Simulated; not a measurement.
Q: Sg7+, configuration [Rn] 5f13. Method: scalar-relativistic Kohn-Sham, Slater X-alpha with alpha = 0.599, spin-polarised, spherical densities, point nucleus; open shells are filled with parallel spins first (spin-orbit coupling, left out, can overturn this in heavy ions); computed with a radial shooting solver on a logarithmic mesh with Libxc functionals. Some entries of the table are withheld. Estimate them.

orbital,occ.,eigenvalue (eV),<r^2> (bohr^2),<r> (bohr)
1s down,1,-166361.8,0.0001689,0.01082
1s up,1,-166361.8,0.0001689,0.01082
2s up,1,-33029.01,0.002479,0.04545
2s down,1,-33028.99,0.002479,0.04545
2p up,3,-25640.89,0.002459,0.04470
2p down,3,-25640.88,0.002459,0.04470
3s up,1,-8763.405,0.01604,0.1182
3s down,1,-8763.218,0.01604,0.1182
3p up,3,-6778.850,0.01858,0.1264
3p down,3,-6778.648,0.01858,0.1264
3d up,5,-5453.387,0.01573,0.1161
3d down,5,-5453.219,0.01573,0.1161
4s up,1,-2479.251,0.07215,0.2528
4s down,1,-2479.109,0.07215,0.2528
4p up,3,-1837.154,0.08910,0.2802
4p down,3,-1837.022,0.08910,0.2802
4d up,5,-1332.836,0.09612,0.2893
4d down,5,-1332.690,0.09611,0.2893
4f up,7,-842.6672,0.08862,0.2769
4f down,7,-842.4680,0.08861,0.2768
5s up,1,-669.5694,0.2848,0.5047
5s down,1,-669.0212,0.2847,0.5046
5p up,3,-459.1728,0.3769,0.5795
5p down,3,-458.5098,0.3768,0.5794
5d up,5,-280.5458,0.4952,0.6609
5d down,5,-279.8318,0.4951,0.6608
6s up,1,(1),1.245,1.058
6s down,1,(2),1.247,1.059
6p up,3,-122.5100,1.866,1.295
6p down,3,-122.1292,1.872,1.297
5f up,7,-116.3889,0.8233,(3)
5f down,6,-115.7084,0.8257,(4)

A: 
(1) 6s up eigenvalue (eV): -176.6852
(2) 6s down eigenvalue (eV): -176.1383
(3) 5f up <r> (bohr): 0.8386
(4) 5f down <r> (bohr): 0.8397

Cost: the run behind this took 0.48 s of wall time on one thread (processor not recorded).
